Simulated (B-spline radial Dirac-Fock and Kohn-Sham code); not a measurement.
**K emission of Fr⁴⁺**

System: Fr⁴⁺, [Xe] 4f14 5d10 6s2 6p3.

Model: independent-particle rates on relativistic LDA orbitals of the hole state (multipoles up to L = 3, Coulomb Auger matrix elements, transition energies from Dirac-Fock). Program: a radial atomic solver.

```
 line  multipole  energy (eV)  width (meV)  share (%)
 K-L1         M1      82484.3         55.0     0.0759
  Kα2         E1      83224.1        21400       29.6
  Kα1         E1      86099.4        35300       48.7
 K-M1         M1      96470.3         17.5     0.0241
  Kβ3         E1      96802.7         3940       5.45
  Kβ1         E1      97461.3         7740       10.7
Kβ5''         E2      97993.0          124      0.172
 Kβ5'         E2      98128.1          146      0.202
Kβ2''         E1     100115.9          965       1.33
 Kβ2'         E1     100283.8         1940       2.67
 K-N4         E2     100521.8         34.8     0.0481
 K-N5         E2     100553.0         41.0     0.0567
 K-O2         E1            –          214      0.295
 K-O3         E1     100980.8          425      0.587
 K-P2         E1     101118.3         19.7     0.0272
 K-P3         E1     101124.4         39.7     0.0548
```

The listed lines hold 100.0 % of the radiative rate. A dash stands for an energy that rests on an unreliable hole state. The radiative width is 72.4 eV in the length form and 74.1 eV in the velocity form; the two differ because the transition energies are not eigenvalue differences of the potential that gave the orbitals. Kα2/Kα1 is 0.608 and Kβ/Kα is 0.276.

Values without a named source are computed, but for edge energies of neutral atoms, which are taken from tables.
